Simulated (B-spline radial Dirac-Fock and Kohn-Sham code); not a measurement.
# Am⁸⁵⁺: scattering cross sections and density moments

System: the Am⁸⁵⁺ ion, configuration [He] 2s2 2p6.

Model: relativistic Hartree-Fock (Dirac-Fock) wave functions, averaged over the configuration. Program: a radial atomic solver.

```
Sum of ⟨r⟩                          : 0.4291 bohr
Sum of ⟨r²⟩                         : 0.02550 bohr²
Sum of ⟨1/r⟩                        : 489.81 per bohr
Langevin diamagnetic susceptibility : -0.0202 × 10⁻⁶ cm³/mol
Lamb shielding (α²/3)Σ⟨1/r⟩         : 8694 ppm
```

Coherent scattering is the Thomson cross section weighted by f₀², without anomalous dispersion; incoherent scattering is Klein-Nishina weighted by S. The Lamb formula is the non-relativistic shielding expression. Electron correlation is left out. A dash stands where the photon energy is too low for the approximation behind that column; near and below the binding energies the other columns are rough too.

```
hν (keV)  coherent (b)  incoherent (b)  incoherent per electron (b)
       1         66.52               –                            –
       2         66.49               –                            –
       5         66.32               –                            –
 17.4793         64.12               –                            –
      20         63.40               –                            –
      30         59.84               –                            –
     200         11.04           2.478                        0.248
     500         2.517           2.420                        0.242
```

Values without a named source are computed, but for edge energies of neutral atoms, which are taken from tables.
